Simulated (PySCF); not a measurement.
Bonds (- single, = double, # triple, : aromatic): C1#C2, C2-C3, C3=O4, C3-C5, C5-Cl6, C5=C7, C7-Si8, Si8-C9. C1 carries H10; C7 carries H11; Si8 carries H12, H13; C9 carries H14, H15, H16. Stereochemistry as in C#CC(=O)/C(Cl)=C/[SiH2]C.

[PySCF 2.14: coordinates at the GFN2-xTB level; NMR shieldings at PBE0/pcSseg-1/GIAO; single conformer; relativity neglected; fast rotation and ring inversion assumed for equivalent nuclei; gas phase]

Chemical shifts δ = σref − σ; 13C (σ = 186.93 ppm), 1H (σ = 31.72 ppm), 29Si (σ = 349.16 ppm) vs TMS; 17O (σ = 336.08 ppm) vs H2O; 35Cl (σ = 949.78 ppm) against HCl, all at this level.

```json
{"atoms": "Si8", "nucleus": "29Si", "count": "1", "δ (ppm)": "-54.3"}
{"atoms": "H12/H13", "nucleus": "1H", "count": "2", "δ (ppm)": "4.54"}
{"atoms": "H14/H15/H16", "nucleus": "1H", "count": "3", "δ (ppm)": "0.36"}
{"atoms": "C2", "nucleus": "13C", "count": "1", "δ (ppm)": "84.0"}
{"atoms": "H11", "nucleus": "1H", "count": "1", "δ (ppm)": "?"}
{"atoms": "C3", "nucleus": "13C", "count": "1", "δ (ppm)": "174.4"}
{"atoms": "C9", "nucleus": "13C", "count": "1", "δ (ppm)": "?"}
{"atoms": "C7", "nucleus": "13C", "count": "1", "δ (ppm)": "?"}
{"atoms": "C1", "nucleus": "13C", "count": "1", "δ (ppm)": "97.0"}
{"atoms": "C5", "nucleus": "13C", "count": "1", "δ (ppm)": "?"}
{"atoms": "O4", "nucleus": "17O", "count": "1", "δ (ppm)": "651.6"}
{"atoms": "Cl6", "nucleus": "35Cl", "count": "1", "δ (ppm)": "251"}
{"atoms": "H10", "nucleus": "1H", "count": "1", "δ (ppm)": "3.22"}
```

Problem. Fill in the missing shifts.

Solution. 
- C5: 156.4 ppm, α carbon of a C=C–C=O unit; as expected for a trigonal carbon in a double bond
- C7: 145.1 ppm, β carbon of a C=C–C=O unit; conjugation with the carbonyl draws π density from the β position
- C9: -8.3 ppm, methyl carbon bonded to Si; an electropositive neighbour leaves it electron-rich and shielded
- H11: 7.91 ppm, hydrogen on a β carbon of a C=C–C=O unit; olefinic region

Carbons that carry Cl, above all several Cl atoms, come out too deshielded, partly because spin–orbit coupling is missing. Shifts are as computed. Against solution values, carbons near 30 ppm lie about +3 ppm off and those near 130 ppm about +5 ppm; carbons on Cl a further +6 ppm. Of 1211 compounds with measured shifts, 218 miss one by over three times the rms of a fit or turn the order of signals round; such compounds aren't used in these exercises. Unscaled 17O shifts of doubly bonded oxygen tend to come out too high, by tens of ppm or more. Experimental scales use liquid or dissolved standards, which lie at an offset from isolated H2O (liquid H2O: subtract about 36 ppm).

Timing: the PBE0/pcSseg-1 NMR shielding run behind this (16 atoms in its input) took 65 s on one thread of Arm Neoverse N1, with a peak memory of 0.9 GiB. The host was shared with other jobs, which can slow a run.
